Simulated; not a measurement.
Species: No. Configuration: [Rn] 5f13.5 7s1.5 7p1 (fractional occupations, a model configuration).

All-electron calculation, scalar-relativistic Kohn-Sham, r2SCAN, spin-polarised, spherical densities, finite nucleus; open shells are filled with parallel spins first (spin-orbit coupling, left out, can overturn this in heavy ions); meta-GGA in the generalised Kohn-Sham scheme; Fermi nuclear charge, rms radius 5.9 fm (estimated from 0.836 A^(1/3) + 0.57 fm). Program: a radial shooting solver on a logarithmic mesh with Libxc functionals.

Energy parts (hartree):
total: -36545.9054
kinetic: 45166.6224
electron-nucleus: -94533.6896
Hartree: 13392.5553
exchange-correlation: -571.3935

Orbitals (lengths in bohr, moments of r in powers of bohr; <r^-3> diverges for s and p1/2):
orbital  occ.  eigenvalue (hartree)  <r^-3>
1s up       1             -5516.094       -
1s down     1             -5516.093       -
2s up       1             -1076.325       -
2s down     1             -1076.325       -
2p up       3             -856.7066   74760
2p down     3             -856.7064   74760
3s up       1             -281.0637       -
3s down     1             -281.0595       -
3p up       3             -221.3313   18940
3p down     3             -221.3267   18940
3d up       5             -177.4967    1884
3d down     5             -177.4931    1884
4s up       1             -76.08708       -
4s down     1             -76.08492       -
4p up       3             -56.61739    5260
4p down     3             -56.61603    5260
4d up       5             -39.82602   487.1
4d down     5             -39.82426   487.0
4f up       7             -23.09234   112.6
4f down     7             -23.08868   112.6
5s up       1             -17.75114       -
5s down     1             -17.74004       -
5p up       3             -11.51490    1360
5p down     3             -11.50006    1361
5d up       5              -5.70069   107.0
5d down     5              -5.68345   107.1
5f up       7              -0.40869   13.55
5f down   6.5              -0.39224   13.52
6s up       1              -2.57125       -
6s down     1              -2.55811       -
6p up       3              -1.12924   202.0
6p down     3              -1.12075   201.3
7s up       1              -0.23072       -
7s down   0.5              -0.19191       -
7p up       1              -0.07766   11.46
7p down     0              -0.02355   14.30

The highest occupied level is 7p up at -2.113 eV. Spin moment in Bohr magnetons: 2.

Timing: the run behind this took 0.46 s (wall time) on one thread (processor not recorded).
